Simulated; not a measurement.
**Redistribution: C3H6O + C3H7I → C2H3IO + C4H10**

Species: C3H6O (acetone) `CC(C)=O`, singlet; C3H7I (2-iodopropane) `CC(C)I`, singlet; C2H3IO (acetyl iodide) `CC(=O)I`, singlet; C4H10 (isobutane) `CC(C)C`, singlet. The partners trade CH3 for I; both sit on C, so the bond types are kept.

Shapes, held fixed at every level: PBE0-D4/def2-TZVP. Programs: an electronic-structure code. The zero-point and thermal change to 298 K, harmonic and unscaled (PBE0-D4/def2-TZVP), is +0.8 kJ/mol.

**The experiment to reproduce.** Tabulated heats of formation (Active Thermochemical Tables, CRC Handbook of Chemistry and Physics): C3H6O -216.1 (ATcT); C3H7I -40.3 (CRC); C2H3IO -126.4 (CRC); C4H10 -135.4 (ATcT) kJ/mol, which give ΔH(298 K) = -5.4 kJ/mol.

```json
{"level": "HF/def2-SVP", "kind": "Hartree–Fock", "ΔH (kJ/mol)": "+11.5", "computed − measured": "+16.9"}
{"level": "SPW92/def2-TZVPP", "kind": "LDA", "ΔH (kJ/mol)": "-18.0", "computed − measured": "-12.6"}
{"level": "PBE-D4/def2-TZVPP", "kind": "GGA", "ΔH (kJ/mol)": "-19.4", "computed − measured": "-14.0"}
{"level": "B3LYP-D4/def2-TZVPP", "kind": "global hybrid", "ΔH (kJ/mol)": "-11.5", "computed − measured": "-6.2"}
{"level": "r2SCAN0-D4/def2-TZVPP", "kind": "global hybrid", "ΔH (kJ/mol)": "-8.8", "computed − measured": "-3.4"}
{"level": "MP2/def2-TZVPP", "kind": "perturbation theory", "ΔH (kJ/mol)": "-7.7", "computed − measured": "-2.3"}
{"level": "CCSD/def2-TZVPP", "kind": "coupled cluster or CI", "ΔH (kJ/mol)": "+0.5", "computed − measured": "+5.9"}
{"level": "CCSD(T)/def2-TZVPP", "kind": "coupled cluster or CI", "ΔH (kJ/mol)": "-4.0", "computed − measured": "+1.4"}
```

Nearest: CCSD(T)/def2-TZVPP (+1.4); farthest: HF/def2-SVP (+16.9). 5 of 8 levels lie within 10 kJ/mol. The heats of C3H7I, C2H3IO come from older tables and can be uncertain by 10 kJ/mol or more. For atoms past krypton def2 sets carry core potentials with scalar relativity. Correlated rows may include outer-core shells of I, which these sets cover unevenly.

Time and hardware: 28 timed runs behind this (inputs of 7 to 14 atoms) took 0.8 s to 2.6 min of wall time each (median 3.3 s), on 2 to 4 threads of various Arm Neoverse and Intel Xeon processors (where recorded). For example: PBE-D4/def2-TZVPP single point (4 runs), 1.5 to 2.9 s each; r2SCAN0-D4/def2-TZVPP single point (4 runs), 2.2 to 6 s each; CCSD(T)/def2-SVP single point (4 runs), 2 to 5.5 s each; PBE0-D4/def2-TZVP vibrational analysis (4 runs), 61 s to 2.3 min each. Each time covers all that its run computed. Some hosts were shared, and the program was a development build.
